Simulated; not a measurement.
Values are calculated unless marked as measured or tabulated.
Species: Lu XV. Configuration: [Kr] 4d10 4f10 5s1. Level of theory: Dirac Kohn-Sham, PBEsol, spin-unpolarised, spherical densities, point nucleus; open shells fill j = l - 1/2 first (a radial shooting solver on a logarithmic mesh with Libxc functionals).

X-ray form factor f0, the Fourier transform of the density (f0(0) = 57):

| sin(theta)/lambda (1/angstrom) | f0 (electrons) |
|---|---|
| 0.05 | 56.790 |
| 0.1 | 56.168 |
| 0.15 | 55.160 |
| 0.2 | 53.805 |
| 0.25 | 52.154 |
| 0.3 | 50.266 |
| 0.4 | 46.016 |
| 0.5 | 41.514 |
| 0.6 | 37.123 |
| 0.8 | 29.533 |
| 1 | 23.977 |
| 1.25 | 19.506 |
| 1.5 | 16.786 |
| 2 | 13.286 |

The calculation behind this needed 0.17 s on one thread (processor not recorded).
